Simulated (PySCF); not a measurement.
# A survey of ²⁹Si NMR shifts

[PySCF 2.14.0 with density-fitted response routines: GFN2-xTB geometry; shieldings: GIAO PBE0/pcSseg-1; one computed conformer; equivalent nuclei averaged; non-relativistic Hamiltonian; in vacuum]

Shieldings were converted by a linear fit to measured shifts: ²⁹Si (scatter 8.9 ppm rms, 25.8 ppm with the 6 outliers that the fit left out vs TMS, solution or neat liquid). Occasional misses reach two or three times the rms, and more in compound classes unlike the fitted ones.

Q: Give the ²⁹Si shifts of `O=CO[SiH2]CF`, `C#CC1(N[SiH2]S)CC1`, `C=C[C@@H]1[C@H]([SiH3])[P@H]1=O`, `CCC1=C[SiH2]C(C#N)=CO1`, `Cc1sccc1N[SiH3]`, `C[SiH](C)n1nc(F)cc1[SiH3]`, `CO[Si@@H](F)C=O`.

A: 
| compound | environment | δ (ppm) |
| --- | --- | --- |
| O=CO[SiH2]CF | silicon bonded to C, O, 2 H | -30.2 |
| C#CC1(N[SiH2]S)CC1 | silicon bonded to N, S, 2 H | -34.9 |
| C=C[C@@H]1[C@H]([SiH3])[P@H]1=O | silicon bonded to C, 3 H | -69.3 |
| CCC1=C[SiH2]C(C#N)=CO1 | silicon bonded to 2 C, 2 H, in a 6-membered ring | -68.7 |
| Cc1sccc1N[SiH3] | silicon bonded to N, 3 H | -59.7 |
| [CH3:1][SiH:2]([CH3:3])[n:4]1[n:5][c:6]([F:7])[cH:8][c:9]1[SiH3:10] | Si2: silicon bonded to 2 C, N, H | -9.5 |
| [CH3:1][SiH:2]([CH3:3])[n:4]1[n:5][c:6]([F:7])[cH:8][c:9]1[SiH3:10] | Si10: silicon bonded to C, 3 H | -78.9 |
| CO[Si@@H](F)C=O | silicon bonded to C, F, O, H | -56.2 |

Q: Order these by ²⁹Si shift, lowest first.
A. FC(F)(F)SC([SiH3])([SiH3])[SiH3]
B. C/C(C=O)=C\C=C/[SiH2]C#N
C. [SiH3]c1ccnnn1
D. CO[SiH2]Oc1ccoc1
E. C#C[C@@H]1[SiH2]CCO[C@H]1C#N

A: B (-74.7 ppm, silicon bonded to 2 C, 2 H), C (-65.0 ppm, silicon bonded to C, 3 H), A (-55.1 ppm, silicon bonded to C, 3 H), E (-46.8 ppm, silicon bonded to 2 C, 2 H, in a 6-membered ring), D (-32.3 ppm, silicon bonded to 2 O, 2 H).

Timing: 12 timed runs behind this (PBE0/pcSseg-1 NMR shielding; inputs of 11 to 21 atoms) needed 20 s to 1.8 min of wall time each (median 46 s), on one thread of various Arm Neoverse processors (where recorded). Some hosts were shared with other jobs, which can slow a run.
